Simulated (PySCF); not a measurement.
Job file and geometry (Å, from GFN2-xTB) of an NMR shielding run on SMILES [BH]([GeH2][CH2]C)CSC, C$_{4}$H$_{13}$BGeS, GIAO PBE0/pcSseg-1 NMR shielding, non-relativistic, gas phase (PySCF 2.14.0, density-fitted response routines); density fitting, a coarse starting grid and PySCF grid level 2 are the driver's defaults:

```
$ OMP_NUM_THREADS=1 python probes_run.py task.json out

{"job": {"kind": "nmr", "xc": "PBE0", "basis": "pcSseg-1"}, "charge": 0, "multiplicity": 1}
C      2.815897    -0.839502    -0.246960
C      2.068548    -0.744663     1.075624
Ge     1.204502     1.035742     1.338813
B     -0.090227     1.469470    -0.147899
C     -1.336462     0.538876    -0.282538
S     -2.505956     0.922995    -1.641550
C     -3.652477    -0.470772    -1.420946
H      3.287342    -1.814941    -0.361802
H      3.592690    -0.078916    -0.299094
H      2.138585    -0.687567    -1.087024
H      1.295722    -1.515394     1.117513
H      2.753791    -0.941541     1.900178
H      0.576044     0.956792     2.709574
H      2.320727     2.023479     1.554077
H      0.091245     2.325415    -0.920394
H     -1.920251     0.528600     0.643171
H     -1.004497    -0.492219    -0.445501
H     -4.422048    -0.369036    -2.178705
H     -4.098682    -0.427860    -0.430510
H     -3.119640    -1.408278    -1.559826
```

Problem. What does the program print?

Solution. 
```
coarse grid: 71768 points
cycle   1  E = -2659.2860781367  dE = -3.371e-01  |g| = 9.008e-01  |ddm| = 3.938e+00
cycle   2  E = -2659.2634486779  dE =  2.263e-02  |g| = 9.094e-01  |ddm| = 1.044e+00
cycle   3  E = -2659.3602440225  dE = -9.680e-02  |g| = 1.042e-01  |ddm| = 6.271e-01
cycle   4  E = -2659.3622461225  dE = -2.002e-03  |g| = 3.637e-02  |ddm| = 1.255e-01
cycle   5  E = -2659.3625891104  dE = -3.430e-04  |g| = 6.700e-03  |ddm| = 3.916e-02
cycle   6  E = -2659.3625989959  dE = -9.885e-06  |g| = 1.404e-03  |ddm| = 8.251e-03
final grid: 150664 points
cycle   7  E = -2659.3625847890  dE = -2.595e-07  |g| = 1.363e-03  |ddm| = 4.813e-03
cycle   8  E = -2659.3625846861  dE =  1.029e-07  |g| = 1.550e-03  |ddm| = 3.143e-03
cycle   9  E = -2659.3625852096  dE = -5.235e-07  |g| = 1.848e-04  |ddm| = 1.542e-03
cycle  10  E = -2659.3625852191  dE = -9.494e-09  |g| = 2.608e-05  |ddm| = 2.347e-04
cycle  11  E = -2659.3625852192  dE = -1.382e-10  |g| = 5.731e-06  |ddm| = 2.803e-05
converged SCF energy = -2659.3625852192

GIAO shielding tensors (ppm)
atom      isotropic    diamagn.    paramagn.     s11        s22        s33       span
  0 C      170.302     247.434     -77.132    158.752    165.167    186.987     28.235
  1 C      173.965     251.179     -77.214    167.123    172.926    181.845     14.722
  2 Ge    1587.908    2756.758   -1168.850   1517.312   1593.221   1653.190    135.878
  3 B      -15.723     191.263    -206.986   -122.086    -55.146    130.063    252.148
  4 C      137.803     256.243    -118.440    115.604    135.922    161.883     46.279
  5 S      547.855    1055.574    -507.719    400.431    450.289    792.844    392.413
  6 C      162.307     250.683     -88.375    143.011    158.727    185.185     42.174
  7 H       30.291      28.198       2.093     25.262     27.089     38.524     13.262
  8 H       30.475      29.375       1.100     25.865     29.140     36.420     10.555
  9 H       31.111      31.807      -0.695     25.977     31.162     36.195     10.218
 10 H       30.531      33.294      -2.763     26.288     29.092     36.213      9.925
 11 H       30.547      30.150       0.397     25.394     28.583     37.663     12.269
 12 H       28.072      30.667      -2.595     21.916     23.053     39.247     17.331
 13 H       28.093      30.587      -2.494     22.007     22.676     39.595     17.588
 14 H       21.400      29.799      -8.399     10.586     25.479     28.134     17.547
 15 H       28.219      33.373      -5.154     21.366     28.645     34.645     13.279
 16 H       28.498      35.139      -6.641     21.847     27.621     36.027     14.181
 17 H       29.725      27.372       2.352     24.612     26.572     37.990     13.378
 18 H       29.568      29.596      -0.028     25.084     27.260     36.359     11.275
 19 H       29.599      30.801      -1.202     24.994     27.681     36.123     11.129
```

Relativistic effects, spin–orbit coupling among them, are left out; they matter for Ge and for the light atoms bonded to it.

Size and cost of the density-fitted run: 215 basis functions, 87 s wall time on 1 thread of an Arm Neoverse N1, shared host; peak memory 0.98 GiB.
